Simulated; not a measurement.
Sg+, configuration [Rn] 5f14 6d3 7s2 (the NIST ground configuration).

All-electron calculation, scalar-relativistic Kohn-Sham, r2SCAN, spin-polarised, spherical densities, finite nucleus; open shells are filled with parallel spins first (spin-orbit coupling, left out, can overturn this in heavy ions); meta-GGA in the generalised Kohn-Sham scheme; Fermi nuclear charge, rms radius 5.97 fm (estimated from 0.836 A^(1/3) + 0.57 fm). Program: a radial shooting solver on a logarithmic mesh with Libxc functionals.

Energy parts (eV):
total: -1100951.47
kinetic: 1394894.57
electron-nucleus: -2877549.36
Hartree: 398405.53
exchange-correlation: -16702.20

Orbitals (lengths in bohr, moments of r in powers of bohr; <r^-3> diverges for s and p1/2):
| orbital | occ. | eigenvalue (eV) | <r^-3> |
|---|---|---|---|
| 1s down | 1 | -165879.5 | - |
| 1s up | 1 | -165879.5 | - |
| 2s up | 1 | -32929.79 | - |
| 2s down | 1 | -32929.69 | - |
| 2p up | 3 | -25665.25 | 89280 |
| 2p down | 3 | -25665.16 | 89280 |
| 3s up | 1 | -8705.879 | - |
| 3s down | 1 | -8705.877 | - |
| 3p up | 3 | -6745.071 | 22980 |
| 3p down | 3 | -6745.066 | 22980 |
| 3d up | 5 | -5407.155 | 2177 |
| 3d down | 5 | -5407.106 | 2177 |
| 4s up | 1 | -2417.760 | - |
| 4s down | 1 | -2417.703 | - |
| 4p up | 3 | -1780.187 | 6507 |
| 4p down | 3 | -1780.149 | 6507 |
| 4d up | 5 | -1267.914 | 577.3 |
| 4d down | 5 | -1267.858 | 577.3 |
| 4f up | 7 | -771.2973 | 134.4 |
| 4f down | 7 | -771.2401 | 134.4 |
| 5s up | 1 | -594.2271 | - |
| 5s down | 1 | -594.0397 | - |
| 5p up | 3 | -387.4443 | 1743 |
| 5p down | 3 | -387.3030 | 1742 |
| 5d up | 5 | -206.1571 | 133.8 |
| 5d down | 5 | -206.0531 | 133.7 |
| 6s up | 1 | -101.6848 | - |
| 6s down | 1 | -100.9797 | - |
| 6p up | 3 | -51.2523 | 288.3 |
| 6p down | 3 | -49.4796 | 300.5 |
| 5f up | 7 | -39.6309 | 19.73 |
| 5f down | 7 | -39.2752 | 19.92 |
| 7s up | 1 | -15.1332 | - |
| 7s down | 1 | -13.3280 | - |
| 6d up | 3 | -12.8617 | 10.55 |
| 6d down | 0 | -10.3951 | 10.38 |

The highest occupied level is 6d up at -12.862 eV. Summed over all electrons, <r^2> = 71.90 bohr^2, which gives a Langevin (diamagnetic) susceptibility term of -56.9 x 10^-6 cm^3/mol. For comparison, the ionisation energy in NIST's Atomic Spectra Database is 17.1 eV (semi-empirical). In exact Kohn-Sham theory the highest level is minus the ionisation energy, but local and semilocal functionals leave it too shallow, through self-interaction and a potential that decays too fast; potentials with the right tail come closer.

Time and hardware: the run behind this needed 0.38 s of wall time on one thread (processor not recorded).
